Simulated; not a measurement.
Problem. The mean radii <r> (bohr) of the occupied orbitals of an atom or ion are listed with their occupations. Method: scalar-relativistic Kohn-Sham, exchange-only r2SCAN, spin-unpolarised, spherical densities, finite nucleus; meta-GGA in the generalised Kohn-Sham scheme; Fermi nuclear charge, rms radius of each element as measured or else 0.836 A^(1/3) + 0.57 fm; computed with a radial shooting solver on a logarithmic mesh with Libxc functionals.

orbital  occ.      <r>
1s          2  0.01410
2s          2  0.05922
2p          6  0.05487
3s          2   0.1526
3p          6   0.1564
3d         10   0.1423
4s          2   0.3317
4p          6   0.3560
4d         10   0.3705
4f         14   0.3704
5s          2   0.7003
5p          6   0.7866
5d         10   0.9324
6s          2    1.568
6p          6    1.903
6d          1    2.915
5f          1    1.682

Name the element and its charge.

Solution. Z = 90, thorium, charge +2: Th2+ in [Rn] 5f1 6d1. The 1s radius gives Z: for a bare nucleus <r> = (2 gamma + 1)/(2Z) with gamma = sqrt(1 - (Z/c)^2), 0.01393 bohr for Z = 90, and screening makes it slightly larger (0.01410 here). The occupations add up to 88, and the charge is Z minus that.

Timing: the run behind this needed 0.21 s of wall time on one thread (processor not recorded).
